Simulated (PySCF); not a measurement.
Partial charges of `C#C[C@@]1(C)SC[C@@H]1C(F)(F)F`

Compound: C₇H₇F₃S.
Numbering: `[CH:1]#[C:2][C@@:3]1([CH3:4])[S:5][CH2:6][C@@H:7]1[C:8]([F:9])([F:10])[F:11]` (hydrogens: H12 on C1; H13, H14, H15 on C4; H16, H17 on C6; H18 on C7)

Cartesian coordinates in Å at the GFN2-xTB level; atoms count from 1:
```xyz
18
C7H7F3S angstrom
C      2.4926   -1.0931   -1.4441
C      1.6844   -0.4651   -0.8223
C      0.7022    0.3097   -0.1125
C      1.1080    0.5324    1.3338
S      0.3153    1.9474   -0.9473
C     -1.3409    1.2162   -0.6621
C     -0.7527   -0.1608   -0.3638
C     -1.4398   -0.9357    0.7470
F     -0.7288   -2.0015    1.1433
F     -2.6316   -1.4029    0.3359
F     -1.6867   -0.2076    1.8447
H      3.2075   -1.6524   -1.9697
H      0.3877    1.1644    1.8472
H      1.1885   -0.4191    1.8573
H      2.0790    1.0227    1.3567
H     -1.8203    1.6829    0.1974
H     -1.9903    1.2740   -1.5316
H     -0.7831   -0.8053   -1.2484
```

Density: PBE0/pcSseg-1 (PySCF); schemes: Mulliken, IAO, Hirshfeld and ESP-fitted. Isolated species at its GFN2-xTB geometry (one conformer only).

**Question.** Which atoms carry the lowest charge in the Mulliken, IAO, Hirshfeld and ESP-fitted schemes?

**Answer.** The schemes don't all agree: Mulliken C3 (-0.727); IAO C4 (-0.418); Hirshfeld C4 (-0.132); ESP-fitted C7 (-0.698).

**Question.** Do the Mulliken, IAO, Hirshfeld and ESP-fitted schemes agree on where the charge is highest?

**Answer.** All schemes agree: Mulliken C8 (+0.876); IAO C8 (+0.802); Hirshfeld C8 (+0.265); ESP-fitted C8 (+0.685).

**Question.** Tabulate the Mulliken, IAO, Hirshfeld and ESP-fitted charges.

**Answer.** In e:

```csv
atom,environment,Mulliken,IAO,Hirshfeld,ESP-fitted
C1,terminal alkyne carbon,-0.391,-0.227,-0.102,-0.487
C2,alkyne carbon,+0.555,-0.037,-0.049,+0.075
C3,sp3 carbon bound to sulfur,-0.727,-0.021,+0.033,+0.380
C4,methyl carbon,-0.085,-0.418,-0.132,-0.642
S5,sulfide sulfur,+0.102,+0.055,+0.007,-0.185
C6,sp3 carbon bound to sulfur,-0.218,-0.331,-0.075,0.000
C7,four-membered-ring carbon,-0.247,-0.156,-0.050,-0.698
C8,CF3 carbon,+0.876,+0.802,+0.265,+0.685
F9,fluorine of a CF3 group,-0.267,-0.280,-0.084,-0.190
F10,fluorine of a CF3 group,-0.272,-0.285,-0.097,-0.201
F11,fluorine of a CF3 group,-0.270,-0.281,-0.074,-0.184
H12,alkyne hydrogen,+0.043,+0.206,+0.096,+0.331
H13,methyl hydrogen,+0.126,+0.154,+0.035,+0.185
H14,methyl hydrogen,+0.137,+0.156,+0.038,+0.199
H15,methyl hydrogen,+0.139,+0.160,+0.048,+0.207
H16,methylene hydrogen,+0.163,+0.159,+0.039,+0.116
H17,methylene hydrogen,+0.165,+0.163,+0.050,+0.129
H18,methine hydrogen,+0.169,+0.180,+0.053,+0.281
```

Mean size of the charges over all atoms: ESP-fitted 0.287 e, Mulliken 0.275 e, IAO 0.226 e, Hirshfeld 0.074 e. Each set sums to the total charge, 0, to within 0.001 e. The IAO scheme counts the electrons in orthogonalised intrinsic atomic orbitals, a minimal basis polarised so that it spans the occupied orbitals exactly. The Mulliken scheme gives each basis function's population to the atom it is centred on and halves the overlap population of two atoms between them.

**Question.** How closely do the schemes follow one another over all atoms?

**Answer.** Correlation coefficient and root-mean-square difference: IAO with Hirshfeld 0.98, 0.195 e; Hirshfeld with ESP-fitted 0.84, 0.280 e; IAO with ESP-fitted 0.79, 0.214 e; Mulliken with IAO 0.73, 0.241 e; Mulliken with Hirshfeld 0.64, 0.302 e; Mulliken with ESP-fitted 0.49, 0.355 e.

**Question.** Sum the charges by element, for elements with more than one atom.

**Answer.** 
| element | atoms | Mulliken | IAO | Hirshfeld | ESP-fitted |
| --- | --- | --- | --- | --- | --- |
| C | 7 | -0.236 | -0.388 | -0.111 | -0.686 |
| F | 3 | -0.808 | -0.846 | -0.255 | -0.575 |
| H | 7 | +0.943 | +1.178 | +0.359 | +1.447 |

Time and hardware: the PBE0/pcSseg-1 NMR shielding run behind this (18 atoms in its input) took 40 s (wall time) on one thread (processor not recorded).
